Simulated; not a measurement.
Basis sets compared for fac-MnBr3(py)3 (C15H15Br3MnN3). Total charge 0; quintet. Geometry r2SCAN-D4/def2-SVP. The program on 2 threads of AMD EPYC 7R13 on a shared host and a share (18 GiB) of an NVIDIA H100 80GB HBM3; times are rough, and most runs start from earlier orbitals.

```tsv
atom	x (Å)	y (Å)	z (Å)
Br1	-3.102	-1.419	1.749
Br2	0.101	-2.884	2.269
Br3	-0.330	0.252	3.972
C4	1.507	0.650	-0.069
C5	2.761	1.160	-0.402
C6	3.822	0.950	0.483
C7	3.584	0.240	1.661
C8	2.295	-0.229	1.921
C9	-2.257	1.267	-0.083
C10	-2.624	2.491	-0.639
C11	-2.059	3.660	-0.128
C12	-1.145	3.557	0.922
C13	-0.821	2.296	1.417
C14	0.511	-2.222	-1.091
C15	0.622	-3.062	-2.198
C16	-0.535	-3.393	-2.908
C17	-1.753	-2.873	-2.468
C18	-1.763	-2.039	-1.349
Mn19	-0.761	-0.737	1.678
N20	1.278	-0.025	1.069
N21	-1.368	1.172	0.920
N22	-0.653	-1.699	-0.676
H23	0.651	0.774	-0.740
H24	2.896	1.707	-1.338
H25	4.820	1.334	0.255
H26	4.382	0.048	2.382
H27	2.048	-0.775	2.836
H28	-2.704	0.330	-0.421
H29	-3.353	2.515	-1.452
H30	-2.335	4.637	-0.535
H31	-0.683	4.442	1.367
H32	-0.134	2.154	2.259
H33	1.394	-1.981	-0.493
H34	1.599	-3.459	-2.483
H35	-0.489	-4.056	-3.777
H36	-2.693	-3.118	-2.970
H37	-2.708	-1.665	-0.940
```

Single mean-field runs in def2-SVP, def2-TZVP are fitted with def2-universal-jkfit. At PBE0-D4/def2-SVP, PBE0-D4/def2-TZVP the charge 0 quintet is spin-contaminated (final ⟨S²⟩ up to 6.21, 6.00 for a pure state). No other spin state of charge 0 was run. Another isomer (quintet) lies 0.56 eV lower at PBE0-D4/def2-TZVP; other spin states weren't run for this one.

Binding counts from free atoms (Br doublet, C triplet, Mn sextet, N quartet, H doublet) in the same basis, without a counterpoise term.

```
           level  functions  energy (Eh)  HOMO (eV)  LUMO (eV)  binding per atom (eV)  wall time
 PBE-D4/def2-SVP        454   -9614.6679      -4.14      -3.70                   4.96        8 s
PBE0-D4/def2-SVP        454   -9615.0005      -5.80      -3.58                   4.81        7 s
```

Task: Estimate the rows for PBE-D4/def2-TZVP (with forces), PBE0-D4/def2-TZVP.

Result: 
```
                         level  functions  energy (Eh)  HOMO (eV)  LUMO (eV)  binding per atom (eV)  wall time
PBE-D4/def2-TZVP (with forces)        837   -9616.5486      -4.33      -3.86                   4.88       11 s
             PBE0-D4/def2-TZVP        837   -9616.8683      -5.96      -3.64                   4.74      9.1 s
```
